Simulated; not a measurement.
The numbers below are computed, except where a source is named.
Np+, 92 electrons, occupied as [Hg] 5f4 6p5 6d1 7s2 (not the ground configuration).

Code: a radial shooting solver on a logarithmic mesh with Libxc functionals. Model: scalar-relativistic Kohn-Sham, r2SCAN, spin-unpolarised, spherical densities, finite nucleus; meta-GGA in the generalised Kohn-Sham scheme; Fermi nuclear charge, rms radius 5.7436 fm.

Energy parts (eV):
part                       energy
total                  -782343.44
kinetic                 923059.01
electron-nucleus      -1982023.65
Hartree                 289706.63
exchange-correlation    -13085.43

Orbitals (lengths in bohr, moments of r in powers of bohr; <r^-3> diverges for s and p1/2):
| orbital | occ. | eigenvalue (eV) | <r> | <r^4> | <r^-3> |
|---|---|---|---|---|---|
| 1s | 2 | -119169.1 | 0.01344 | 1.852e-07 | - |
| 2s | 2 | -22421.69 | 0.05639 | 0.00002521 | - |
| 2p | 6 | -18568.47 | 0.05269 | 0.00002319 | 49760 |
| 3s | 2 | -5705.395 | 0.1454 | 0.0008867 | - |
| 3p | 6 | -4634.695 | 0.1499 | 0.001067 | 12150 |
| 3d | 10 | -3716.335 | 0.1365 | 0.0008267 | 1333 |
| 4s | 2 | -1480.811 | 0.3146 | 0.01780 | - |
| 4p | 6 | -1129.937 | 0.3390 | 0.02479 | 3211 |
| 4d | 10 | -779.4606 | 0.3518 | 0.03116 | 322.2 |
| 4f | 14 | -410.5503 | 0.3475 | 0.03546 | 72.16 |
| 5s | 2 | -340.5093 | 0.6549 | 0.3213 | - |
| 5p | 6 | -231.7554 | 0.7363 | 0.5276 | 759.8 |
| 5d | 10 | -116.9463 | 0.8615 | 1.074 | 62.90 |
| 5f | 4 | -13.7928 | 1.348 | 10.55 | 6.533 |
| 6s | 2 | -60.7674 | 1.434 | 7.534 | - |
| 6p | 5 | -33.9761 | 1.751 | 17.68 | 127.5 |
| 6d | 1 | -9.6334 | 2.715 | 122.1 | 5.482 |
| 7s | 2 | -10.7264 | 3.563 | 288.4 | - |
| 7p | 0 | -5.7927 | 4.476 | 736.6 | 17.19 |

The highest occupied level is 6d at -9.633 eV. The electron density at the nucleus is 7.464e+06 e/bohr^3 (large components only).

Cost: the run behind this needed 0.24 s of wall time on one thread (processor not recorded).
